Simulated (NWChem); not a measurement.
```csv
,SMILES,formula,geometry optimised at
A,C1=NC=N[SiH2]1,C2H4N2Si,PBE0/def2-SVP
B,C(F)(=C)[SiH2]O,C2H5FOSi,B3LYP/6-31G* (spherical d)
C,C([SiH2]F)C=O,C2H5FOSi,B3LYP/6-31G* (spherical d)
D,CC(=O)[SiH2]F,C2H5FOSi,B3LYP/6-31G* (spherical d)
```

Task: Rank by dipole moment, lowest first, as NWChem gives it at PBE0/def2-TZVP. Flexible species stand in one conformer each, which need not be the lowest.

Result: B (0.35 D), D (1.40 D), A (1.88 D), C (2.52 D)
